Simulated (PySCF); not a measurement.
# Frontier levels across methods

C3H6SeSi.
Structure used (PBE0-D3(BJ)/def2-SVP), in Å, numbered top down from 1:
```
atom  x, y, z in Å
C1     2.0731    0.1394    0.1726
C2     0.7554   -0.0052    0.3071
C3    -0.2877   -0.1771   -0.7813
Si4   -1.8013    0.0298    0.3420
Se5   -0.2088    0.0088    1.9875
H6     2.5260    0.1266   -0.8235
H7     2.7348    0.2733    1.0314
H8    -0.1751    0.5476   -1.6030
H9    -0.2437   -1.1899   -1.2159
H10   -2.5506    1.3138    0.2036
H11   -2.7821   -1.0951    0.3643
```

Basis pcSseg-2 throughout (PySCF), one geometry. Isolated species at its PBE0-D3(BJ)/def2-SVP geometry (one conformer only). The calculation is non-relativistic, for selenium too.

Problem. How do the orbital energies, the gap and the dipole change with the method?

Solution. 
| method | kind | HOMO (eV) | LUMO (eV) | gap (eV) | μ (D) | SCF cycles |
| --- | --- | --- | --- | --- | --- | --- |
| BLYP | GGA | -5.12 | -1.30 | 3.82 | 1.58 | 14 |
| B97-D | GGA | -5.24 | -1.32 | 3.91 | 1.65 | 14 |
| PBE | GGA | -5.30 | -1.43 | 3.87 | 1.60 | 14 |
| OPBE | GGA | -5.31 | -1.30 | 4.01 | 1.61 | 14 |
| KT3 | GGA | -5.32 | -1.46 | 3.86 | 1.56 | 14 |
| KT2 | GGA | -5.32 | -1.53 | 3.79 | 1.61 | 14 |
| BP86 | GGA | -5.39 | -1.49 | 3.90 | 1.63 | 14 |
| LDA | LDA | -5.44 | -1.65 | 3.79 | 1.68 | 14 |
| B97-2 | global hybrid | -6.07 | -0.59 | 5.48 | 1.72 | 12 |
| B3LYP | global hybrid | -6.09 | -0.80 | 5.29 | 1.70 | 12 |
| PBE0 | global hybrid | -6.31 | -0.59 | 5.72 | 1.74 | 12 |
| mPW1PW91 | global hybrid | -6.33 | -0.60 | 5.73 | 1.74 | 12 |
| BHandHLYP | global hybrid | -7.16 | 0.26 | 7.43 | 1.84 | 11 |
| CAM-B3LYP | range-separated hybrid | -7.51 | 0.38 | 7.89 | 1.80 | 12 |
| wB97X-D | range-separated hybrid | -8.04 | 1.14 | 9.18 | 1.78 | 13 |
| HF | Hartree–Fock | -8.50 | 2.30 | 10.79 | 2.06 | 11 |
| LC-wPBE | range-separated hybrid | -8.81 | 1.50 | 10.31 | 1.86 | 13 |

The HOMO spans 3.69 eV, from BLYP down to LC-wPBE, and the gap runs from 3.79 eV (KT2) to 10.79 eV (HF). Over the methods BLYP (0 %), B97-D (0 %), PBE (0 %), OPBE (0 %), KT3 (0 %), KT2 (0 %), BP86 (0 %), LDA (0 %), B97-2 (21 %), B3LYP (20 %), PBE0 (25 %), mPW1PW91 (25 %), BHandHLYP (50 %), HF (100 %), a straight line through the gap against the share of exact exchange rises by 0.70 eV for each 10 % (correlation coefficient 0.999). The dipole ranges from 1.56 D (KT3) to 2.06 D (HF). This basis has no diffuse functions.

Time and hardware: 16 timed runs behind this (inputs of 11 atoms) took 31 to 79 s of wall time each (median 59 s), on one thread of Arm Neoverse V1. For example: HF/pcSseg-2 NMR shielding, 31 s; B3LYP/pcSseg-2 NMR shielding, 47 s; B97-2/pcSseg-2 NMR shielding, 51 s; KT2/pcSseg-2 NMR shielding, 59 s; BLYP/pcSseg-2 NMR shielding, 64 s; LC-wPBE/pcSseg-2 NMR shielding, 79 s. This isn't a like-for-like benchmark. The hosts were shared, so the times are rough.
